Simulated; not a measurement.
Values are calculated unless marked as measured or tabulated.
Q: All-electron atom: the berkelium ion Bk16+ in [Hg] 5f1. Code: a radial shooting solver on a logarithmic mesh with Libxc functionals. Model: Dirac Kohn-Sham, LB94 model potential, spin-unpolarised, spherical densities, finite nucleus; open shells fill j = l - 1/2 first; Fermi nuclear charge, rms radius 5.82 fm (estimated from 0.836 A^(1/3) + 0.57 fm). Some entries of the table are withheld. Estimate them.

| orbital | occ. | eigenvalue (hartree) | r(max) (bohr) |
|---|---|---|---|
| 1s1/2 | 2 | -4866.256 | 0.007355 |
| 2s1/2 | 2 | -938.1070 | 0.04466 |
| 2p1/2 | 2 | (1) | (2) |
| 2p3/2 | 4 | (3) | (4) |
| 3s1/2 | 2 | -249.9951 | 0.1265 |
| 3p1/2 | 2 | -236.0820 | 0.1165 |
| 3p3/2 | 4 | -192.9141 | 0.1355 |
| 3d3/2 | 4 | -170.6014 | 0.1037 |
| 3d5/2 | 6 | -162.1132 | 0.1087 |
| 4s1/2 | 2 | -74.35605 | 0.2808 |
| 4p1/2 | 2 | -67.91584 | 0.2759 |
| 4p3/2 | 4 | -56.39153 | 0.3122 |
| 4d3/2 | 4 | -46.05674 | 0.2991 |
| 4d5/2 | 6 | -43.97047 | 0.3093 |
| 4f5/2 | 6 | (5) | 0.2590 |
| 4f7/2 | 8 | (6) | 0.2634 |
| 5s1/2 | 2 | -25.70697 | 0.5706 |
| 5p1/2 | 2 | -23.05769 | 0.5825 |
| 5p3/2 | 4 | -19.98710 | 0.6540 |
| 5d3/2 | 4 | -15.99834 | 0.6911 |
| 5d5/2 | 6 | -15.51144 | 0.7124 |
| 6s1/2 | 2 | -12.05298 | 1.105 |
| 5f5/2 | 1 | -10.88524 | 0.8007 |
| 5f7/2 | 0 | -10.78556 | 0.8112 |

A: 
(1) 2p1/2 eigenvalue (hartree): -908.5735
(2) 2p1/2 r(max) (bohr): 0.03130
(3) 2p3/2 eigenvalue (hartree): -723.6623
(4) 2p3/2 r(max) (bohr): 0.04094
(5) 4f5/2 eigenvalue (hartree): -30.39889
(6) 4f7/2 eigenvalue (hartree): -29.82496

Run time: the run behind this took 0.22 s (wall time) on one thread (processor not recorded).
